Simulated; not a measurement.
`C[NH][AlH][SiH3]` → `N[SiH2][CH2][AlH2]`  (isomerisation)

Isolated molecules relaxed with PBE0-D4/def2-TZVP; ΔE leaves out vibrations. CBS: MP2 limit from def2 TZ/QZ plus the TZ coupled-cluster correction, frozen cores. DFT in def2-TZVPP. Each species was taken in one conformer, which may not be the lowest.

`C[NH][AlH][SiH3]`:

Cartesian coordinates in Å:
```
C 0.965 1.206 -1.145
N 0.494 1.380 0.211
Al -0.394 0.257 1.252
Si -0.975 -1.960 0.380
H 0.525 1.936 -1.835
H 2.056 1.292 -1.221
H 0.693 0.212 -1.509
H 0.732 2.292 0.575
H -0.755 0.785 2.705
H -0.514 -2.180 -1.021
H -2.451 -2.177 0.394
H -0.376 -3.043 1.213
```

`N[SiH2][CH2][AlH2]`:

```xyz
12

N    -1.328   -0.610   -1.818
Si    0.048   -0.550   -0.784
C    -0.212    0.659    0.603
Al    1.122    0.568    2.018
H    -1.674    0.240   -2.235
H    -1.431   -1.384   -2.456
H     1.329   -0.178   -1.464
H     0.230   -1.940   -0.274
H    -0.208    1.669    0.175
H    -1.203    0.464    1.031
H     2.430    1.467    1.951
H     0.897   -0.405    3.253
```

| level | ΔE (kJ/mol) |
| --- | --- |
| revPBE-D4 | -18.5 |
| BLYP-D4 | -20.9 |
| MP2/def2-SVP | -16.8 |
| CCSD(T)/def2-TZVPP | -30.7 |

(1) What does CCSD(T)/CBS give? (An estimate is asked.)

Largest T1 diagnostic among the species: 0.013.

Answers

(1) The calculation gave: -35.7 kJ/mol. The listed levels differ from it by 17.2, 14.8, 18.9, 5.0 kJ/mol.

From BLYP to BHLYP (50 % exact exchange), in def2-TZVPP and without D4, ΔE moves by −15.5 kJ/mol. At CCSD(T), def2-SVP lies +33.9 kJ/mol from the extrapolated value and def2-TZVPP +5.1 kJ/mol. Leaving LDA and LC-ωPBE aside and taking each functional with its dispersion term where it has one, the values, not all of them listed here, spread over 26.1 kJ/mol, from ωB97M-V to PBE-D4.

CCSD(T)/CBS has its own doubt, a few kJ/mol and more with outer-core shells, so smaller differences from it don't rank the levels.

Wall times of runs on species here (12 atoms): revPBE-D4/def2-TZVPP single point (2 runs), 1.6 to 2.1 s each; PBE-D4/def2-TZVPP single point (2 runs), 1.9 to 2.6 s each; CCSD(T)/def2-SVP single point (2 runs), 2.6 to 3 s each; B97M-V/def2-TZVPP single point (2 runs), 7 to 9.5 s each; PBE0-D4/def2-TZVP relaxation (2 runs), 54 to 68 s each; PBE0-D4/def2-TZVP vibrational analysis (2 runs), 2.1 to 2.3 min each. They ran on 4 threads of Arm Neoverse V1 or Intel Xeon Platinum 8375C. The hosts were shared with other jobs. The program was a development build.
